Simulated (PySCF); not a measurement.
PySCF input (HF/def2-TZVPD):

```python
from pyscf import gto, scf, dft

mol = gto.M(
    atom='''
    Al   -0.00653357    0.01315504   -0.00794229
    F    -1.39024871   -0.84274989   -0.23757517
    F     0.07204872    1.54413220   -0.58607768
    O     1.32366063   -0.62215038    0.79430802
    H     1.35945132   -1.50625337    1.16166128
    ''',
    basis='def2-tzvpd',
    charge=0,
    spin=0,
    verbose=4,
)

mf = scf.RHF(mol).density_fit(auxbasis='def2-universal-jkfit')
mf.conv_tol = 1e-9
mf.max_cycle = 100
mf.max_memory = 1500
mf.kernel()
if not mf.converged:
    mf = mf.newton()
    mf.kernel(mf.make_rdm1())
mf.analyze()
```

Output:

```
PySCF version 2.14.0

[INPUT] verbose = 4
[INPUT] num. atoms = 5
[INPUT] num. electrons = 40
[INPUT] charge = 0
[INPUT] spin (= nelec alpha-beta = 2S) = 0
[INPUT] symmetry False subgroup None
[INPUT] Mole.unit = angstrom
[INPUT] Symbol           X                Y                Z      unit          X                Y                Z       unit  Magmom
[INPUT]  1 Al    -0.006533570000   0.013155040000  -0.007942290000 AA   -0.012346657916   0.024859422758  -0.015008752902 Bohr   0.0
[INPUT]  2 F     -1.390248710000  -0.842749890000  -0.237575170000 AA   -2.627189306930  -1.592566483607  -0.448952005297 Bohr   0.0
[INPUT]  3 F      0.072048720000   1.544132200000  -0.586077680000 AA    0.136152348425   2.917986958122  -1.107526302920 Bohr   0.0
[INPUT]  4 O      1.323660630000  -0.622150380000   0.794308020000 AA    2.501356072569  -1.175693826494   1.501024616346 Bohr   0.0
[INPUT]  5 H      1.359451320000  -1.506253370000   1.161661280000 AA    2.568990674478  -2.846406343503   2.195221668712 Bohr   0.0

nuclear repulsion = 159.997624443302
number of shells = 62
number of NR pGTOs = 245
number of NR cGTOs = 172
basis = def2-tzvpd
ecp = {}

******** <class 'pyscf.df.df_jk.DFRHF'> ********
method = DFRHF
initial guess = minao
damping factor = 0
level_shift factor = 0
DIIS = <class 'pyscf.scf.diis.CDIIS'>
diis_start_cycle = 1
diis_space = 8
diis_damp = 0
SCF conv_tol = 1e-09
SCF conv_tol_grad = None
SCF max_cycles = 100
direct_scf = False
Set gradient conv threshold to 3.16228e-05
Initial guess from minao.
******** <class 'pyscf.df.df.DF'> ********
auxbasis = def2-universal-jkfit
init E= -516.388205016892
  HOMO = -0.518667023442699  LUMO = -0.0738652109641436  gap/eV = 12.10367
cycle= 1 E= -516.484074798891  delta_E= -0.0959  |g|= 0.807  |ddm|= 2.01
  HOMO = -0.465072615955842  LUMO = 0.0224086938521266  gap/eV = 13.26504
cycle= 2 E= -516.558645595173  delta_E= -0.0746  |g|= 0.531  |ddm|= 0.75
  HOMO = -0.540234369524416  LUMO = 0.0228993622694762  gap/eV = 15.32365
cycle= 3 E= -516.597858597151  delta_E= -0.0392  |g|= 0.0367  |ddm|= 0.276
  HOMO = -0.528895128401452  LUMO = 0.0253404285395678  gap/eV = 15.08152
cycle= 4 E= -516.59838230727  delta_E= -0.000524  |g|= 0.00926  |ddm|= 0.0528
  HOMO = -0.529880075034528  LUMO = 0.0250811456964335  gap/eV = 15.10126
cycle= 5 E= -516.598427844157  delta_E= -4.55e-05  |g|= 0.00361  |ddm|= 0.0133
  HOMO = -0.528671349866822  LUMO = 0.0250572273371884  gap/eV = 15.06772
cycle= 6 E= -516.598434058203  delta_E= -6.21e-06  |g|= 0.00172  |ddm|= 0.00395
  HOMO = -0.528827237115202  LUMO = 0.0250318918734546  gap/eV = 15.07127
cycle= 7 E= -516.598435280828  delta_E= -1.22e-06  |g|= 0.000382  |ddm|= 0.00231
  HOMO = -0.528745737529366  LUMO = 0.0250295046984981  gap/eV = 15.06899
cycle= 8 E= -516.598435363686  delta_E= -8.29e-08  |g|= 7.64e-05  |ddm|= 0.000672
  HOMO = -0.528732794429589  LUMO = 0.0250306168254002  gap/eV = 15.06867
cycle= 9 E= -516.598435367234  delta_E= -3.55e-09  |g|= 2.45e-05  |ddm|= 0.000144
  HOMO = -0.528727135414253  LUMO = 0.0250308194538043  gap/eV = 15.06852
[...]
cycle= 10 E= -516.598435367641  delta_E= -4.07e-10  |g|= 6.45e-06  |ddm|= 5.16e-05
  HOMO = -0.528726666816338  LUMO = 0.0250307275907744  gap/eV = 15.06851
Extra cycle  E= -516.598435367662  delta_E= -2.16e-11  |g|= 3.05e-06  |ddm|= 7.52e-06
converged SCF energy = -516.598435367662
**** SCF Summaries ****
Total Energy =                        -516.598435367662432
Nuclear Repulsion Energy =             159.997624443302271
One-electron Energy =                -1040.254008876413764
Two-electron Energy =                  363.657949065449088
Two-electron Coulomb Energy =          410.846723428286793
DFT Exchange-Correlation Energy =      -47.188774362837705
HOMO-LUMO gap [eV] =                    15.068506220641336
**** MO energy ****
MO #1   energy= -58.5174828546617  occ= 2
MO #2   energy= -26.2722759010594  occ= 2
MO #3   energy= -26.2688218430741  occ= 2
MO #4   energy= -20.5669421846379  occ= 2
MO #5   energy= -4.93045738508686  occ= 2
MO #6   energy= -3.24888999275419  occ= 2
MO #7   energy= -3.24684834385048  occ= 2
MO #8   energy= -3.24618203222167  occ= 2
MO #9   energy= -1.56041256111819  occ= 2
MO #10  energy= -1.55138651529741  occ= 2
MO #11  energy= -1.33271316983249  occ= 2
MO #12  energy= -0.727765266851453 occ= 2
MO #13  energy= -0.691730025500599 occ= 2
MO #14  energy= -0.671505154046164 occ= 2
MO #15  energy= -0.64832861660397  occ= 2
MO #16  energy= -0.646934348791037 occ= 2
MO #17  energy= -0.633997431823927 occ= 2
MO #18  energy= -0.627932815063893 occ= 2
MO #19  energy= -0.549716748701428 occ= 2
MO #20  energy= -0.528726666816338 occ= 2
MO #21  energy= 0.0250307275907744 occ= 0
MO #22  energy= 0.079096051178847  occ= 0
MO #23  energy= 0.0875920320944679 occ= 0
MO #24  energy= 0.0996135622689112 occ= 0
MO #25  energy= 0.110833689263501  occ= 0
MO #26  energy= 0.118731244483252  occ= 0
MO #27  energy= 0.119941145866845  occ= 0
MO #28  energy= 0.123645425503918  occ= 0
MO #29  energy= 0.129242320248198  occ= 0
MO #30  energy= 0.141579789091978  occ= 0
MO #31  energy= 0.164370773735575  occ= 0
MO #32  energy= 0.184226793391577  occ= 0
MO #33  energy= 0.18577798108967   occ= 0
MO #34  energy= 0.230139931817068  occ= 0
MO #35  energy= 0.232472216298758  occ= 0
MO #36  energy= 0.238646217055745  occ= 0
MO #37  energy= 0.240561754839442  occ= 0
MO #38  energy= 0.26170923222188   occ= 0
MO #39  energy= 0.281540114826733  occ= 0
MO #40  energy= 0.294622271680489  occ= 0
MO #41  energy= 0.316430905765247  occ= 0
MO #42  energy= 0.342617204857103  occ= 0
MO #43  energy= 0.347269229543254  occ= 0
MO #44  energy= 0.36932320354349   occ= 0
MO #45  energy= 0.375314069642734  occ= 0
MO #46  energy= 0.399040466529663  occ= 0
MO #47  energy= 0.401363240605151  occ= 0
MO #48  energy= 0.403664481447624  occ= 0
MO #49  energy= 0.408084570263636  occ= 0
MO #50  energy= 0.420369001475568  occ= 0
MO #51  energy= 0.45751867813691   occ= 0
MO #52  energy= 0.481909275711229  occ= 0
MO #53  energy= 0.533582129220015  occ= 0
MO #54  energy= 0.600592892486566  occ= 0
MO #55  energy= 0.618652791482267  occ= 0
MO #56  energy= 0.633642911415831  occ= 0
MO #57  energy= 0.657595439736917  occ= 0
MO #58  energy= 0.669073733483479  occ= 0
MO #59  energy= 0.67790153925138   occ= 0
MO #60  energy= 0.706340724967655  occ= 0
MO #61  energy= 0.714128720193507  occ= 0
MO #62  energy= 0.727769503609746  occ= 0
MO #63  energy= 0.74569495551678   occ= 0
MO #64  energy= 0.751370165027638  occ= 0
MO #65  energy= 0.780047913658469  occ= 0
MO #66  energy= 0.786860955792319  occ= 0
MO #67  energy= 0.826252949872712  occ= 0
MO #68  energy= 0.851854029643742  occ= 0
MO #69  energy= 0.868617304304398  occ= 0
MO #70  energy= 0.913580632546166  occ= 0
MO #71  energy= 0.936314669012154  occ= 0
MO #72  energy= 0.976737063956541  occ= 0
MO #73  energy= 0.983480447510226  occ= 0
MO #74  energy= 0.987386684664071  occ= 0
MO #75  energy= 0.999332970178368  occ= 0
MO #76  energy= 1.01555723042463   occ= 0
MO #77  energy= 1.0227737796765    occ= 0
MO #78  energy= 1.04716016876242   occ= 0
MO #79  energy= 1.08540894013178   occ= 0
MO #80  energy= 1.13610147459577   occ= 0
MO #81  energy= 1.16967679812727   occ= 0
MO #82  energy= 1.17637915119504   occ= 0
MO #83  energy= 1.25555810593995   occ= 0
MO #84  energy= 1.30146769198876   occ= 0
MO #85  energy= 1.31416311379315   occ= 0
MO #86  energy= 1.31642780205015   occ= 0
MO #87  energy= 1.34059317374274   occ= 0
MO #88  energy= 1.36922726156745   occ= 0
MO #89  energy= 1.37016670460748   occ= 0
MO #90  energy= 1.39405655038227   occ= 0
MO #91  energy= 1.45963923568271   occ= 0
MO #92  energy= 1.51862262839371   occ= 0
MO #93  energy= 1.52223440694238   occ= 0
MO #94  energy= 1.65290830537638   occ= 0
MO #95  energy= 1.77340001672135   occ= 0
MO #96  energy= 1.87735678421382   occ= 0
MO #97  energy= 2.00896573072263   occ= 0
MO #98  energy= 2.15313803020332   occ= 0
MO #99  energy= 2.16609264189574   occ= 0
MO #100 energy= 2.36844488635644   occ= 0
MO #101 energy= 2.42437772065253   occ= 0
MO #102 energy= 2.47219941097803   occ= 0
MO #103 energy= 2.55892540071671   occ= 0
MO #104 energy= 2.59147658711408   occ= 0
MO #105 energy= 2.59544651542537   occ= 0
MO #106 energy= 2.61861052079647   occ= 0
MO #107 energy= 2.64741826276408   occ= 0
[...]
```
